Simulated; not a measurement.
CH₃AlCl₂S⁻, that is AlCl2(SMe) with one electron more. Charge -1, multiplicity 2. Geometry r2SCAN-D4/def2-SVP, that of the neutral singlet; atoms count from 1.

```xyz
8

Al    0.082   -0.714   -1.524
Cl    2.151   -0.707   -1.169
Cl   -0.656   -1.474   -3.326
S    -1.308    0.040   -0.058
C    -0.219    0.624    1.308
H     0.834    0.367    1.138
H    -0.564    0.152    2.238
H    -0.321    1.714    1.392
```

The highest occupied level of the charge -1 doublet lies above zero (up to 1.24 eV). Energy differences put its binding near zero (-0.02 eV; vertical, to the charge 0 singlet, at PBE0-D4/def2-TZVPD), which leaves it undecided.

Problem. Estimate the Mulliken populations from the PBE0/def2-TZVPD orbitals of the program.

Solution. 
```csv
atom,charge (e),spin (α − β)
Al1,-1.36,1.98
Cl2,0.03,-0.30
Cl3,-0.12,-0.16
S4,0.31,-0.52
C5,-0.29,-0.12
H6,0.13,0.07
H7,0.14,0.03
H8,0.16,0.02
```
Mulliken values and Mayer orders depend strongly on the basis. With diffuse functions, as here, like atoms can get unlike values, and bond orders can come out too low or too high.

Problem. Where does the spin sit?

Solution. Summed by element: Al 1.98, Cl -0.46, S -0.52, C -0.12, H 0.12, of 1 unpaired in all. Largest on single atoms: Al1 1.98, S4 -0.52, Cl2 -0.30.

Problem. And the Mayer bond orders between bonded heavy atoms (over 0.3)?

Solution. Al1–Cl3 0.34 (2.09 Å); S4–C5 1.01 (1.84 Å). Values over 0.3 also appear between atoms too far apart for a bond (Cl2–S4 0.36 at 3.71 Å); they arise where an orbital or an unpaired electron spreads over both atoms.
